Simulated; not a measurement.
Results of a calculation; reference values are marked as such.
How relativity changes the ionisation of the rutherfordium ion Rf12+ ([Rn] 5f6) to Rf13+ ([Rn] 5f5). Spin-unpolarised spherical Kohn-Sham, PBE, point nucleus unless stated (finite: rms radius 5.9532 fm), a radial shooting solver on a logarithmic mesh with Libxc functionals. A level marked "c x" has the speed of light scaled by that factor and shares open shells by 2j + 1; other Dirac levels either fill j = l - 1/2 first or share by 2j + 1.

level                               E(Rf12+) (hartree)  E(Rf13+) (hartree)  IE (eV)   HOMO  <r> HOMO (bohr)
non-rel.                                   -34293.1428         -34283.3250   267.16     6p            1.248
scalar-rel.                                -38480.3856         -38471.2192   249.43     6p            1.190
scalar-rel., finite nucleus                -38416.4727         -38407.3037   249.50     6p            1.190
Dirac, 2j+1 shares                         -38734.8173         -38725.6952   248.22  6p3/2            1.229
Dirac, low j first                         -38735.3383         -38726.1453   250.15  6p3/2            1.230
Dirac, 2j+1 shares, finite nucleus         -38668.8350         -38659.7098   248.31  6p3/2            1.229
Dirac, c x 3                               -34651.1216         -34641.3739   265.25  6p3/2            1.245
Dirac, c x 10                              -34324.4979         -34314.6863   266.99  6p3/2            1.247

NIST Atomic Spectra Database: 244 eV (theoretical). The relativistic part of the total energy of Rf12+ is -4376 hartree (Dirac, 2j+1 shares, finite nucleus), 13 % of the non-relativistic value. Spin polarisation and multiplet splitting of open shells are left out at every level.

Beside tabulated values, note that relativity, absent from the non-relativistic runs, is large for the heavy elements, and spin-unpolarised runs miss the spin-polarisation part of the exchange energy of open shells, and scalar-relativistic runs lack spin-orbit coupling.

Time and hardware: 16 timed runs behind this took 0.18 to 0.29 s of wall time each (median 0.26 s), on one thread (processor not recorded).
